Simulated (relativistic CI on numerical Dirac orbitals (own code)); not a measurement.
## Energy levels of No XLI

Method of calculation: Dirac-Coulomb-Breit CI, orbitals from a KLI potential per configuration, a model potential for QED, unscaled Slater integrals (own radial code, finite nucleus).

Configurations in the expansion (outside the closed core [Kr] 4d10): 4f¹⁴5s², 4f¹⁴5s5p, 4f¹⁴5s5d, 4f¹⁴5s5f, 4f¹⁴5p5d, 4f¹⁴5s5g, 4f¹³5s²5p, 4f¹³5s²5d, 4f¹⁴5p², 4f¹³5p³, 4f¹³5p²5d, 4f¹⁴5d², 4f¹³5p5d², 4f¹³5d³, 4f¹⁴5f², 4f¹³5p5f², 4f¹³5d5f². Double excitations out of closed p, d and f shells are left out; levels of such configurations are missing from the list, as are those of other unlisted configurations, and high levels can miss mixing partners.

```csv
No.,Configuration,Term,J,E (eV),%,Next component (%),Landé g,jj configuration (%)
1,4f¹⁴5s²,¹S,0,0.000,100,,,closed (100)
2,4f¹⁴5s5p,³P°,0,80.267,100,,,5s 5p1/2 (100)
3,4f¹⁴5s5p,³P°,1,86.754,72,28 ¹P°,1.354,5s 5p1/2 (100)
4,4f¹⁴5p²,³P,0,181.798,69,31 ¹S,,5p1/2^2 (100)
5,4f¹⁴5s5p,³P°,2,227.331,100,,1.497,5s 5p3/2 (100)
6,4f¹⁴5s5p,¹P°,1,239.970,72,28 ³P°,1.137,5s 5p3/2 (99)
7,4f¹⁴5p²,³P,1,322.706,100,,1.497,5p1/2 5p3/2 (100)
8,4f¹⁴5p²,¹D,2,324.060,64,33 ³P,1.161,5p1/2 5p3/2 (97)
9,4f¹³5s²5p,³D,3,352.028,56,28 ³F,1.201,4f7/2^7 5p1/2 (100)
10,4f¹³5s²5p,³G,4,352.618,42,33 ¹G,1.074,4f7/2^7 5p1/2 (100)
11,4f¹⁴5s5d,³D,1,370.449,100,,0.496,5s 5d3/2 (100)
12,4f¹⁴5s5d,³D,2,373.150,57,19 ¹D,1.072,5s 5d3/2 (75)
13,4f¹³5s²5p,³G,3,373.562,75,18 ¹F,0.815,4f5/2^5 4f7/2^8 5p1/2 (100)
14,4f¹³5s²5p,³F,2,375.763,34,26 ¹D,0.941,4f5/2^5 4f7/2^8 5p1/2 (78)
15,4f¹⁴5s5d,³D,3,396.954,100,,1.330,5s 5d5/2 (100)
16,4f¹⁴5s5d,¹D,2,402.991,72,25 ³D,1.052,5s 5d5/2 (95)
17,4f¹⁴5p5d,³F°,2,455.501,75,20 ¹D°,0.757,5p1/2 5d3/2 (100)
18,4f¹⁴5p5d,³D°,1,468.535,52,30 ¹P°,0.824,5p1/2 5d3/2 (100)
19,4f¹⁴5p²,³P,2,471.466,63,35 ¹D,1.314,5p3/2^2 (99)
20,4f¹⁴5p²,¹S,0,477.553,68,31 ³P,,5p3/2^2 (100)
21,4f¹⁴5p5d,³P°,2,488.997,48,34 ³D°,1.282,5p1/2 5d5/2 (100)
22,4f¹⁴5p5d,³F°,3,489.295,51,27 ¹F°,1.109,5p1/2 5d5/2 (98)
23,4f¹³5s²5p,³G,5,498.959,100,,1.194,4f7/2^7 5p3/2 (100)
24,4f¹³5s²5p,¹D,2,499.641,54,44 ³D,1.056,4f7/2^7 5p3/2 (99)
25,4f¹³5s²5p,¹F,3,501.110,43,39 ³D,1.134,4f7/2^7 5p3/2 (100)
26,4f¹³5s²5p,³F,4,502.735,71,24 ¹G,1.175,4f7/2^7 5p3/2 (100)
27,4f¹³5s²5p,³D,1,519.054,100,,0.489,4f5/2^5 4f7/2^8 5p3/2 (100)
28,4f¹³5s²5p,³G,4,521.362,53,42 ¹G,1.031,4f5/2^5 4f7/2^8 5p3/2 (100)
29,4f¹³5s²5p,³F,2,522.726,54,33 ³D,0.866,4f5/2^5 4f7/2^8 5p3/2 (99)
30,4f¹³5s²5p,³F,3,524.030,49,25 ¹F,0.989,4f5/2^5 4f7/2^8 5p3/2 (100)
```

Energies count from the lowest computed level; ° marks odd parity. Filled j subshells are mostly left out of the jj labels.

The mean weight of the leading LS term, summed over parents, in these 30 levels is 70 %, and that of the leading jj configuration (from the same eigenvectors) 98 %, so jj coupling describes them better and the LS labels are nominal.

At this charge energies of transitions that change n are usually good to better than 1 %, and those within a shell (Δn = 0) to a few per cent.

LS names give the leading component of a level, which can be under half, so a name can repeat, a term be missing and a line seem to break the LS rules.

The calculation behind this took 4.4 s (wall time) on one thread of Arm Neoverse N1. The host was shared with other jobs, which can slow a run.
